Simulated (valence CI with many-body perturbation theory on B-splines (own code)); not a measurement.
Valence orbitals of Db⁴²⁺

Level of theory: valence CI with perturbative core correlation (CI+MBPT): three valence electrons over a frozen Dirac-Fock core [Kr] 4d10 4f14, a basis of 11 s, 11 p, 10 d, 8 f, 5 g, 2 h functions for each j, with the one-electron correlation potential Σ1, the two-electron term Σ2, the three-electron term Σ3, Breit, model QED; selected CI, second order for the rest, scaled by the run's own slope (own B-spline code, finite nucleus).

The last digits are not significant, and no measured levels were compared; by estimate large intervals hold to a few tenths of a per cent, small ones and those within an open d or f shell to about a per cent. The list stops below the first excitations out of the core. The start configuration was taken from a lighter ion of the sequence.

These are the spectroscopic orbitals of the CI (the correlating ones are not listed), shaped by the core and the other valence electrons. h is the expectation value of the core's Dirac-Fock operator, without the valence repulsion; Σ1 is computed up to l = 3 at one energy for each symmetry, that of its lowest orbital but kept below the first core excitation, so for empty shells it is not the orbital's own correlation shift; Breit and QED include the response of the core.

```
Orbital  h (hartree)  Σ1 (cm⁻¹)  Breit (cm⁻¹)  QED (cm⁻¹)  ⟨r⟩ (bohr)
  5s1/2      -72.425     -27665         18237       13804      0.4786
  6s1/2      -44.661      -9739          8418        6464      0.7748
  7s1/2      -30.405      -4757          4531        3557       1.140
  8s1/2      -22.053      -2741          2764        2179       1.574
  9s1/2      -16.731      -1739          1812        1433       2.078
 10s1/2       -13.13      -1178          1253         993       2.651
  5p1/2      -68.835     -28159         27696        2511      0.4839
  6p1/2      -42.827      -9964         12863        1178      0.7898
  7p1/2      -29.348      -4959          6973         661       1.162
  8p1/2       -21.39      -2885          4300         409       1.604
  9p1/2      -16.289      -1843          2841         271       2.115
 10p1/2      -12.819      -1254          1975         189       2.696
  5p3/2      -62.157     -20447         12147        2723      0.5388
  6p3/2      -39.564      -8001          5923        1340      0.8568
  7p3/2      -27.488      -4155          3947         769       1.242
  8p3/2      -20.227      -2477          2474         483       1.698
  9p3/2      -15.513      -1608          1654         323       2.222
 10p3/2      -12.276      -1107          1160         227       2.817
  5d3/2      -56.683     -18693         10010        -462      0.5504
  6d3/2      -36.705      -7809          5066        -225      0.8830
  7d3/2      -25.807      -4194          2954        -129       1.283
  8d3/2      -19.156      -2553          1878       -80.6       1.753
  9d3/2      -14.788      -1680          1269       -54.0       2.292
  5d5/2      -55.485     -17139          6631        62.7      0.5638
  6d5/2      -36.092      -7272          3334        39.1      0.8991
  7d5/2      -25.448      -3928          1993        25.2       1.302
  8d5/2      -18.926      -2399          1264        17.0       1.775
  9d5/2      -14.632      -1582           853        11.9       2.317
  5f5/2      -48.839     -15461          3504        -532      0.5745
  6f5/2      -32.672      -6871          1906        -281      0.9288
  7f5/2       -23.44      -3794          1140        -168       1.351
  8f5/2      -17.644      -2349           739        -108       1.842
  5f7/2      -48.508     -14784          1769        -302      0.5795
  6f7/2      -32.494      -6547           909        -158      0.9347
  7f7/2      -23.332      -3608           538       -93.8       1.358
  8f7/2      -17.573      -2232           343       -60.3       1.850
  5g7/2      -42.302                      898        -137      0.5728
  6g7/2      -29.416                      483       -98.4      0.9442
  7g7/2       -21.54                      272       -65.7       1.385
  5g9/2      -42.252                     47.8       -72.4      0.5744
  6g9/2      -29.375                    -14.6       -56.1      0.9465
  7g9/2       -21.51                    -22.1       -38.0       1.387
  6h9/2      -28.217                                           0.8929
 6h11/2      -28.201                                           0.8937
```

Among the shells of the start configuration 5s2 5p1, Σ1 is largest in size for 5p1/2, where it is 0.19 % of h.

Lowest root of each symmetry, sizes in configuration state functions:

```tsv
J	Parity	Roots	Reference	Variational	Second order	Change by selected CI (cm⁻¹)	Change by second order (cm⁻¹)
1/2	even	3	75	4083	7998	-2593	-1
3/2	even	3	123	6528	16564	-1465	-2
5/2	even	2	137	6460	21764	-1927	-4
1/2	odd	2	70	3579	7533	-2656	-1
3/2	odd	2	118	5138	14176	-2367	-2
```

Timing: the calculation behind this took 84 s on one thread of Arm Neoverse V2. The host was shared with other jobs.
